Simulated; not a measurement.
Reaction (formal exchange of groups at the Si–B bond): `C[SiH](F)BS` + `BC` → `CB[SiH](C)F` + `BS`

Program: an electronic-structure code. Geometries: PBE0-D4/def2-TZVP. ΔE: electronic, gas phase. CCSD(T)/CBS is the MP2 limit (def2-TZVPP, def2-QZVPP) plus CCSD(T) − MP2 in def2-TZVPP, frozen cores. This one scheme is used for every species. DFT in def2-TZVPP. B3LYP here is the variant with VWN-RPA as its local correlation; programs differ in this. One conformer a species, not always the lowest.

```tsv
level	ΔE (kJ/mol)	difference from CCSD(T)/CBS
PBE-D4	5.9	-1.4
r2SCAN-D4	6.5	-0.8
PBE0-D4	6.3	-1.0
B3LYP-D4	6.4	-0.9
ωB97X-V	5.4	-1.9
ωB97M-V	6.2	-1.1
B2PLYP	5.8	-1.5
PBE	4.5	-2.8
r2SCAN	6.2	-1.1
PBE0	5.0	-2.3
B3LYP	4.0	-3.3
HF/def2-TZVPP	3.5	-3.8
MP2/def2-TZVPP	8.0	0.7
SCS-MP2/def2-TZVPP	6.9	-0.4
CCSD/def2-TZVPP	5.5	-1.8
CCSD(T)/def2-TZVPP	6.5	-0.8
HF/def2-QZVPP	3.6	-3.7
MP2/def2-QZVPP	8.5	1.2
SCS-MP2/def2-QZVPP	7.3	0.0
HF/CBS(def2)	3.6	-3.7
MP2/CBS(def2)	8.8	1.5
CCSD/CBS(def2)	6.3	-1.0
CCSD(T)/CBS	7.3	0
```

Largest T1 diagnostic among the species: 0.015.

CCSD(T)/CBS has its own doubt, a few kJ/mol and more with outer-core shells, so smaller differences from it don't rank the levels.

Wall-clock times of runs on species here (5 to 13 atoms): PBE-D4/def2-TZVPP single point (4 runs), 0.66 to 2.8 s each; PBE0-D4/def2-TZVP vibrational analysis (3 runs), 8 s to 2.2 min each. They ran on 2 to 4 threads of various AMD EPYC, Arm Neoverse and Intel Xeon processors (where recorded). Some hosts were shared, and the program was a development build.
